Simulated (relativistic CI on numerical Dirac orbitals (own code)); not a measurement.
## Electric-dipole lines of Mt36+

These numbers are calculated, not measured: Dirac-Coulomb-Breit CI, KLI orbitals optimised for each configuration, model QED (radiative potential, 1s self-energy scaled to tabulated hydrogen-like ionisation energies), unscaled Slater integrals (own radial code, finite nucleus).

CI space (outside the closed core [Kr] 4d10 4f14): 5s2 5p6 5d5, 5s2 5p6 5d4 5f, 5s2 5p5 5d6, 5s2 5p6 5d4 5g, 5s2 5p6 5d4 6s, 5s2 5p5 5d5 5f, 5s 5p6 5d6, 5s2 5p6 5d3 5f 6s, 5s2 5p6 5d4 6p, 5s2 5p5 5d5 5g, 5s 5p6 5d5 5f, 5s2 5p6 5d3 6s 6p, 5s2 5p6 5d4 6d, 5s2 5p6 5d4 7s, 5s2 5p6 5d3 6s2, 5s2 5p6 5d2 5f 6s2, 5s2 5p6 5d2 5g 6s2, 5s2 5p5 5d3 5f 6s2, 5p6 5d7, 5p5 5d8, 5p5 5d7 5f. Double excitations out of closed p, d and f shells are left out; levels of such configurations are missing from the list, as are those of other unlisted configurations, and high levels can miss mixing partners. These lack a partner that the ground configuration has and come out too high: 5s2 5p5 5d5 5g.

```tsv
λ vac (nm)	Lower	Upper	A (s⁻¹)	gf	Branching (%)
4.7771	5s2 5p6 5d5 2H_11/2 [4]	5s2 5p6 5d4 5f 2H°_11/2 [332]	1.40e+12	5.73e+00	19.2
4.7786	5s2 5p6 5d5 6S_5/2 [2]	5s2 5p6 5d4 5f 4D°_7/2 [311]	1.92e+12	5.26e+00	42.3
4.7798	5s2 5p6 5d5 4G_7/2 [3]	5s2 5p6 5d4 5f 2G°_9/2 [328]	2.30e+12	7.87e+00	34.6
4.8022	5s2 5p6 5d5 2H_11/2 [4]	5s2 5p6 5d4 5f 2I°_13/2 [322]	7.31e+12	3.54e+01	100.0
4.8031	5s2 5p6 5d5 2D_5/2 [1]	5s2 5p6 5d4 5f 2D°_5/2 [162]	7.46e+12	1.55e+01	99.9
4.8035	5s2 5p6 5d5 2F_7/2 [8]	5s2 5p6 5d4 5f 2G°_9/2 [349]	6.71e+12	2.32e+01	91.8
4.8072	5s2 5p6 5d5 2G_9/2 [6]	5s2 5p6 5d4 5f 2H°_11/2 [332]	5.88e+12	2.44e+01	80.7
4.8146	5s2 5p6 5d5 2D_5/2 [1]	5s2 5p6 5d4 5f 2F°_7/2 [156]	5.71e+12	1.59e+01	99.8
4.8173	5s2 5p6 5d5 2D_3/2 [10]	5s2 5p6 5d4 5f 2F°_5/2 [373]	6.75e+12	1.41e+01	94.5
4.8179	5s2 5p6 5d5 4G_7/2 [3]	5s2 5p6 5d4 5f 4F°_7/2 [316]	3.09e+12	8.59e+00	49.3
4.8224	5s2 5p6 5d5 2G_9/2 [6]	5s2 5p6 5d4 5f 2G°_9/2 [328]	3.57e+12	1.25e+01	53.7
4.8243	5s2 5p6 5d5 2D_5/2 [1]	5s2 5p6 5d4 5f 2D°_3/2 [151]	5.85e+12	8.17e+00	99.7
4.8342	5s2 5p6 5d5 6S_5/2 [2]	5s2 5p6 5d4 5f 2F°_5/2 [296]	2.51e+12	5.29e+00	72.3
4.8458	5s2 5p6 5d5 4D_3/2 [5]	5s2 5p6 5d4 5f 4D°_5/2 [312]	4.52e+12	9.55e+00	77.8
4.8579	5s2 5p6 5d5 6S_5/2 [2]	5s2 5p6 5d4 5f 2F°_5/2 [288]	1.89e+12	4.01e+00	63.9
4.8605	5s2 5p6 5d5 4G_7/2 [3]	5s2 5p6 5d4 5f 4F°_9/2 [308]	2.84e+12	1.01e+01	60.6
4.8612	5s2 5p6 5d5 2G_9/2 [6]	5s2 5p6 5d4 5f 4F°_7/2 [316]	2.18e+12	6.19e+00	34.9
4.8613	5s2 5p6 5d5 4G_7/2 [3]	5s2 5p6 5d4 5f 4F°_5/2 [307]	3.36e+12	7.14e+00	59.5
4.8723	5s2 5p6 5d5 2H_11/2 [4]	5s2 5p6 5d4 5f 2H°_11/2 [309]	4.89e+12	2.09e+01	83.8
4.8907	5s2 5p6 5d5 2F_7/2 [8]	5s2 5p6 5d4 5f 2F°_7/2 [320]	2.46e+12	7.05e+00	51.3
```

Terms are leading LS components. Brackets give the number of a level in order of energy, since labels repeat. The list gives strong lines, with weight on those to low levels, without lines whose two gauges differ by over a factor of 2.5, among the lowest 400 of 10734 levels, so that lines to higher ones, which can be the strongest, are missing. Levels whose partners in the same complex of configurations lie outside the list can be far off, and so can their lines. Rates are taken at the computed energies, electric ones in the length gauge.

At this charge energies of transitions that change n are usually good to better than 1 %, and those within a shell (Δn = 0) to a few per cent. Terms inside the open d or f shell come out 10 to 20 % too wide with unscaled integrals.

LS names give the leading component of a level, which can be under half, so a name can repeat, a term be missing and a line seem to break the LS rules.

The calculation behind this took 26 s on one thread of Intel Xeon Platinum 8259CL (Skylake/Cascade Lake). The host was shared with other jobs, which can slow a run.
